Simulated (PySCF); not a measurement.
Isomers of C5H8F4O.

All values: PBE0/def2-SVPD (PySCF) at PBE0-D3(BJ)/def2-SVP geometries, gas phase, one conformer each. Core orbitals are frozen in the response; Δα² is half the sum of the squared differences of the principal polarisabilities.

Question: Rank by dipole moment, highest first.
A. `[F:1][CH2:2][CH2:3][CH2:4][O:5][CH2:6][C:7]([F:8])([F:9])[F:10]` with F1–C2–C3–C4 -59°, C2–C3–C4–O5 -62°, C3–C4–O5–C6 162°, C4–O5–C6–C7 81°
B. `[CH3:1][CH:2]([CH3:3])[O:4][C@H:5]([F:6])[C:7]([F:8])([F:9])[F:10]` with C1–C2–O4–C5 -148°, C2–O4–C5–F6 -79°
C. `[CH3:1][CH2:2][O:3][CH2:4][C@H:5]([F:6])[C:7]([F:8])([F:9])[F:10]` with C1–C2–O3–C4 -72°, C2–O3–C4–C5 -168°, O3–C4–C5–F6 -171°
D. `[CH3:1][CH2:2][O:3][C@@H:4]([F:5])[CH2:6][C:7]([F:8])([F:9])[F:10]` with C1–C2–O3–C4 178°, C2–O3–C4–F5 73°, O3–C4–C6–C7 69°

Answer: B (3.40 D), C (3.17 D), D (1.64 D), A (1.44 D).

Question: Rank by HOMO energy, highest first.
A. `[CH3:1][CH2:2][O:3][C@@H:4]([F:5])[CH2:6][C:7]([F:8])([F:9])[F:10]` with C1–C2–O3–C4 178°, C2–O3–C4–F5 73°, O3–C4–C6–C7 69°
B. `[CH3:1][CH:2]([CH3:3])[O:4][C@H:5]([F:6])[C:7]([F:8])([F:9])[F:10]` with C1–C2–O4–C5 -148°, C2–O4–C5–F6 -79°
C. `[F:1][CH2:2][CH2:3][CH2:4][O:5][CH2:6][C:7]([F:8])([F:9])[F:10]` with F1–C2–C3–C4 -59°, C2–C3–C4–O5 -62°, C3–C4–O5–C6 162°, C4–O5–C6–C7 81°
D. `[CH3:1][CH2:2][O:3][CH2:4][C@H:5]([F:6])[C:7]([F:8])([F:9])[F:10]` with C1–C2–O3–C4 -72°, C2–O3–C4–C5 -168°, O3–C4–C5–F6 -171°

Answer: D (-8.02 eV), C (-8.25 eV), A (-8.63 eV), B (-8.97 eV).

All values together:

| SMILES | μ (D) | HOMO (eV) | LUMO (eV) | α (Å³) | Δα (Å³) | ΔSCF removal energy (eV) |
| --- | --- | --- | --- | --- | --- | --- |
| FCCCOCC(F)(F)F | 1.44 | -8.25 | 0.55 | 10.34 | 2.30 | 10.32 |
| CCO[C@@H](F)CC(F)(F)F | 1.64 | -8.63 | 0.65 | 10.38 | 2.28 | 10.80 |
| C[C@@H](F)OCCC(F)(F)F | 3.45 | -8.71 | 0.55 | 10.31 | 2.15 | 10.80 |
| CCOC[C@H](F)C(F)(F)F | 3.17 | -8.02 | 0.54 | 10.39 | 2.47 | 10.15 |
| CC(C)O[C@H](F)C(F)(F)F | 3.40 | -8.97 | 0.48 | 10.43 | 2.12 | 11.00 |

Conformers: `[F:1][CH2:2][CH2:3][CH2:4][O:5][CH2:6][C:7]([F:8])([F:9])[F:10]` with F1–C2–C3–C4 -59°, C2–C3–C4–O5 -62°, C3–C4–O5–C6 162°, C4–O5–C6–C7 81°; `[CH3:1][CH2:2][O:3][C@@H:4]([F:5])[CH2:6][C:7]([F:8])([F:9])[F:10]` with C1–C2–O3–C4 178°, C2–O3–C4–F5 73°, O3–C4–C6–C7 69°; `[CH3:1][C@@H:2]([F:3])[O:4][CH2:5][CH2:6][C:7]([F:8])([F:9])[F:10]` with C1–C2–O4–C5 174°, C2–O4–C5–C6 86°, O4–C5–C6–C7 61°; `[CH3:1][CH2:2][O:3][CH2:4][C@H:5]([F:6])[C:7]([F:8])([F:9])[F:10]` with C1–C2–O3–C4 -72°, C2–O3–C4–C5 -168°, O3–C4–C5–F6 -171°; `[CH3:1][CH:2]([CH3:3])[O:4][C@H:5]([F:6])[C:7]([F:8])([F:9])[F:10]` with C1–C2–O4–C5 -148°, C2–O4–C5–F6 -79°.

By how much does the ΔSCF value exceed −ε(HOMO) over the species that have both?

By 2.03 to 2.17 eV, 2.10 eV on average, over 5 species.

Cost: 5 timed runs behind this (TDDFT PBE0/def2-SVPD; inputs of 18 atoms) took 6 to 19 min of wall time each (median 6.9 min), on one thread of Arm Neoverse V1 or Intel Xeon at 2.5 GHz. The hosts were shared, so the times are rough.
